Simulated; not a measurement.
C$_{2}$H$_{4}$OSe (`[SeH]C1CO1`) at its PBE0-D4/def2-TZVP geometry, where that method's forces vanish. Total charge 0; spin multiplicity 1.

```xyz
8

Se    1.6579   -1.0715    0.1661
C    -0.1327   -0.4448   -0.2395
C    -0.6893    0.7299    0.4203
O    -1.0351   -0.5920    0.8212
H     2.2568   -0.4325   -1.0141
H    -0.5005   -0.7538   -1.2142
H    -1.4901    1.2860   -0.0606
H    -0.0670    1.2785    1.1208
```

Problem. What forces (eV/Å) does PBE-D4/def2-TZVPP give on these atoms? (An estimate is asked.)

Solution. The program gave:
```
Se1  0.274 -0.256  0.293
C2   0.196 -0.048 -0.396
C3   0.005  0.550 -0.026
O4  -0.486 -0.589  0.555
H5   0.109  0.117 -0.222
H6  -0.069 -0.069 -0.238
H7  -0.181  0.151 -0.110
H8   0.151  0.143  0.144
```

Wall times of runs on this molecule (8 atoms): PBE-D4/def2-TZVPP single point, 1.3 s; PBE0-D4/def2-TZVP vibrational analysis, 60 s. They ran on 2 threads of AMD EPYC 9R45. The hosts were shared, so the times are rough. The program was a development build.
